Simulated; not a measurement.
Program: an electronic-structure code.

Input file:

```yaml
crystal:
  periodic: [false, false, false]
  atoms:
    - { symbol: O, position_ang: [0.18233, 0.800604, 1.050517] }
    - { symbol: C, position_ang: [0.385495, -0.418071, 1.062362] }
    - { symbol: C, position_ang: [0.183453, -1.316186, -0.104663] }
    - { symbol: S, position_ang: [-0.40955, -0.543779, -1.639846] }
    - { symbol: Ga, position_ang: [-0.500872, 1.627518, -0.783357] }
    - { symbol: H, position_ang: [0.747654, -0.883084, 2.014476] }
    - { symbol: H, position_ang: [1.157125, -1.844063, -0.255659] }
    - { symbol: H, position_ang: [-0.505155, -2.124018, 0.245095] }
    - { symbol: H, position_ang: [-1.945381, 2.13776, -0.39839] }
    - { symbol: H, position_ang: [0.33233, 0.900604, 1.050517] }
basis:
  gaussian: { orbitals: def2-SVP }
hamiltonian:
  xc: pbe
  dispersion: d4
neb:
  order_check: false
  images: 9
  f_tol: 0.05
  max_iterations: 8
  max_displacement: 0.02
  optimiser: fire
  final_atoms:
    - { symbol: O, position_ang: [0.26321821, 0.39251807, 1.1004176] }
    - { symbol: C, position_ang: [0.48041697, -0.92821504, 1.10274575] }
    - { symbol: C, position_ang: [0.17734445, -1.49049192, -0.21948066] }
    - { symbol: S, position_ang: [-0.42580401, -0.51307997, -1.67371472] }
    - { symbol: Ga, position_ang: [-0.46336593, 1.55346087, -0.69819502] }
    - { symbol: H, position_ang: [0.46849344, 0.76989024, 1.98213436] }
    - { symbol: H, position_ang: [1.11001442, -2.04053496, -0.49597433] }
    - { symbol: H, position_ang: [-0.53853793, -2.32020977, -0.00207929] }
    - { symbol: H, position_ang: [-1.8534621, 2.07768334, -0.15396503] }
    - { symbol: H, position_ang: [0.78169247, 2.49897914, -0.94188865] }
  initial_path: idpp
```

Run as:

```bash
$ dft run input.yaml --threads 2 --pin off --max-ram 3072MiB --backend cpu --events-out ev --progress --plain --runs-dir out
```

Q: What happens when this is run, and what is wrong with the input?

A: The last atom was typed 0.18 Å from the first. The program accepted the input, but its numbers aren't properties of this system. The calculation hadn't finished when its time ran out.

```
WARN: NEB end point (image 0): max|allowed force component| = 2.239e3 eV/Å (the criterion of neb.relax_end_points is 1.000e-2). That is over neb.f_tol: it is no minimum, so the barrier can be far off. Relax it first
NEB end point (image 10): max|allowed force component| = 1.536e-2 eV/Å (the criterion of neb.relax_end_points is 1.000e-2)
NEB iter   1: max|band force component| = 1.148e2 eV/Å  barrier→ = 0.0000 eV  barrier← = 285.0243 eV  Δτ_max = 0.0200 Å  (575 SCF iters)
NEB iter   2: max|band force component| = 8.293e1 eV/Å  barrier→ = 0.0000 eV  barrier← = 285.0243 eV  Δτ_max = 0.0200 Å  (328 SCF iters)
NEB iter   3: max|band force component| = 6.114e1 eV/Å  barrier→ = 0.0000 eV  barrier← = 285.0243 eV  Δτ_max = 0.0200 Å  (336 SCF iters)
NEB iter   4: max|band force component| = 4.450e1 eV/Å  barrier→ = 0.0000 eV  barrier← = 285.0243 eV  Δτ_max = 0.0200 Å  (340 SCF iters)
NEB iter   5: max|band force component| = 3.191e1 eV/Å  barrier→ = 0.0000 eV  barrier← = 285.0243 eV  Δτ_max = 0.0200 Å  (345 SCF iters)
NEB iter   6: max|band force component| = 2.249e1 eV/Å  barrier→ = 0.0000 eV  barrier← = 285.0243 eV  Δτ_max = 0.0200 Å  (387 SCF iters)
NEB iter   7: max|band force component| = 1.556e1 eV/Å  barrier→ = 0.0000 eV  barrier← = 285.0243 eV  Δτ_max = 0.0200 Å  (404 SCF iters)
Error: SIGTERM received: run cancelled behind 728 evaluations of the mean field
```

The PBE-D4/def2-SVP path search behind this (10 atoms in its input) was stopped at its time limit after 90 s of wall time on 2 threads of Intel Xeon 6975P-C (Granite Rapids), with a peak memory of 0.26 GiB. The host was shared, so the time is rough. The program was a development build.
